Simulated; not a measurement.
Excited configurations of neutral dubnium: one electron is placed in a higher orbital outside [Rn] 5f14 6d2 7s2. The ground configuration is [Rn] 5f14 6d3 7s2. Calculated with a radial shooting solver on a logarithmic mesh with Libxc functionals: scalar-relativistic Kohn-Sham, PBEsol, spin-unpolarised, spherical densities, point nucleus. Excitation = E - E(ground); binding = E(ion) - E, where the ion is the core of charge +1; n* = 1/sqrt(2 binding) in atomic units, and the quantum defect is n - n*.

outer orbital	excitation (eV)	binding (eV)	n*	quantum defect	eigenvalue (eV)	<r> (bohr)
6f	5.749	0.909	3.868	2.132	-0.425	17.21
7p	2.378	4.281	1.783	5.217	-2.100	4.703
7d	5.142	1.517	2.995	4.005	-0.714	10.98
7f	6.027	0.632	4.640	2.360	-0.360	29.04

The Delta-SCF ionisation energy is 6.659 eV (NIST Atomic Spectra Database: 6.8 eV, theoretical). Self-interaction in the functional shifts the binding energies and quantum defects, so they are the method's values and not measured ones. Spin polarisation and multiplet splitting are left out, so open shells lie too high by an amount that depends on their filling. Spin-orbit splitting is averaged out at the scalar-relativistic level.

Beside tabulated values, note that spin-unpolarised runs miss the spin-polarisation part of the exchange energy of open shells, and scalar-relativistic runs lack spin-orbit coupling.

Timing: 6 timed runs behind this took 0.23 to 0.29 s of wall time each (median 0.24 s), on one thread (processor not recorded).
